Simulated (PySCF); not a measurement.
## Ionisation energy of Am⁵²⁺ by level of theory

Am⁵²⁺ [Kr] 4d7 (4F) → Am⁵³⁺ [Kr] 4d6 (5D), as a difference of total energies. All numbers are calculated (PySCF 2.14, the spin-free X2C one-electron Hamiltonian (Gaussian nucleus), in an uncontracted even-tempered set (18 s from 6.9 bohr⁻², ratio 2.5; 14 p from 9 bohr⁻², ratio 2.5; 8 d from 9 bohr⁻², ratio 2.5; 4 f from 42 bohr⁻², ratio 2.7; 3 g from 63 bohr⁻², ratio 2.7)). Correlated levels: outer shells: [Ar] 3d10 frozen; virtual orbitals above 40 to 60 times the deepest correlated orbital energy dropped. The calculations carry no spin-orbit coupling.

| method | ionisation energy (eV) |
| --- | --- |
| UHF | 3122.6 |
| LDA | 3124.5 |
| PBE | 3124.8 |
| PBE0 | 3124.8 |
| r2SCAN | 3124.6 |
| MP2 (outer shells) | 3122.8 |
| SCS-MP2 (outer shells) | 3122.9 |

Spin-orbit coupling is strong in these open shells (close to jj coupling). The scalar numbers leave it out and a first-order estimate fails, so it can dominate the gap to the real levels.

Breit and QED terms and the two-electron picture change are absent.

For comparison: 3101 ± 4 eV (theoretical estimate listed by NIST; NIST Atomic Spectra Database, ionization energies).
